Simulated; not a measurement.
Reactions of `BN=CO`.

Isolated molecules relaxed with PBE0-D4/def2-TZVP; ΔE leaves out vibrations. CCSD(T)/CBS is the MP2 limit (def2-TZVPP, def2-QZVPP) plus CCSD(T) − MP2 in def2-TZVPP, frozen cores. This one scheme is used for every species, atoms too. Double bonds are as drawn, so ΔE can hold a change between cis and trans. No spin–orbit coupling; open shells (•) take unrestricted orbitals. Spin–orbit coupling would lower the free atoms: a little for B, C, O. For As, Se outer-core shells are correlated without core-valence functions, so the limit isn't a true one: a few kJ/mol of doubt a bond, and 10 to 20 or more in all where bonds break to atoms. Scalar relativity is left out up to krypton. One conformer a species, not always the lowest.

Order these by ΔE at CCSD(T)/CBS, lowest first. (Estimate.)
A. `BN=CO` → `OC1BN1`
B. `BN=CO` + `NC[SeH]` → `NB/N=C/O` + `C[SeH]`
C. `BN=CO` + `C#CC[SiH](F)Cl` → `BC[SiH](F)Cl` + `C#C/N=C/O`
D. `BN=CO` + `N[AsH][SiH3]` → `B[AsH]N` + `O/C=N/[SiH3]`
E. `BN=CO` + `N=C([SiH3])S` → `BSC(=N)[SiH3]` + `N=CO`
F. `BN=CO` → B• + C• + 4 H• + N• + O•
G. `BN=CO` + `C=C([SiH3])S` → `BSC(=C)[SiH3]` + `N=CO`
H. `BN=CO` + `CN[SiH2]N` → `BN(C)[SiH2]N` + `N=CO`

B (-1.94 eV), H (-0.41 eV), G (-0.05 eV), E (+0.05 eV), D (+0.64 eV), A (+1.04 eV), C (+1.15 eV), F (+32.48 eV).

Largest T1 diagnostic: 0.015, for `C#C/N=C/O`.

Wall-clock times of runs on species here (6 to 14 atoms): PBE0-D4/def2-TZVPP single point (18 runs), 0.85 to 4.2 s each on 2 to 4 threads; CCSD(T)/def2-QZVPP single point, 9.2 min on 2 threads. They ran on various AMD EPYC, Arm Neoverse and Intel Xeon processors (where recorded). Some hosts were shared, and the program was a development build.
